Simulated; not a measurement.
System: C₄H₁₂Zr (charge 0, singlet). 
Coordinates optimised at B3LYP-D3(BJ)/def2-TZVP:
```xyz
17

Zr     0.0000     0.0000     0.0000
C      1.5482     0.9889    -1.2650
H      1.5112     0.6211    -2.2969
H      2.5562     0.7978    -0.8789
H      1.4025     2.0751    -1.2928
C      0.9940    -1.1092     1.6604
H      0.6797    -0.7247     2.6376
H      2.0847    -1.0176     1.6013
H      0.7469    -2.1766     1.6271
C     -1.1783    -1.4261    -1.2461
H     -2.2435    -1.1674    -1.2442
H     -1.0838    -2.4519    -0.8713
H     -0.8355    -1.4189    -2.2873
C     -1.3638     1.5464     0.8507
H     -1.0758     2.5521     0.5233
H     -1.3426     1.5338     1.9466
H     -2.4001     1.3774     0.5355
```

Basis-set convergence of Hartree-Fock and CCSD(T) correlation energies (hartree) with the program. Correlated levels leave the core frozen unless marked. No spin-orbit coupling. The frozen core is the preceding noble-gas configuration, with the filled d and f shells of earlier blocks. In def2 rows, elements after Kr have scalar-relativistic effective core potentials.

```
basis       functions       E(HF)  E(corr, CCSD(T))
----------  ---------  ----------  ----------------
def2-SVP          147  -204.84136          -0.79174
def2-TZVPP        348  -205.03367          -0.95280
def2-QZVPP        669  -205.04583          -0.99619
```

Extrapolating the two largest sets (X = 3 and 4) as X^-3: E(corr) = (64·(-0.99619) - 27·(-0.95280))/37 = -1.0279 Eh, an estimate of the basis-set limit. The largest set recovers 96.9 % of it, the smallest 77.0 %.
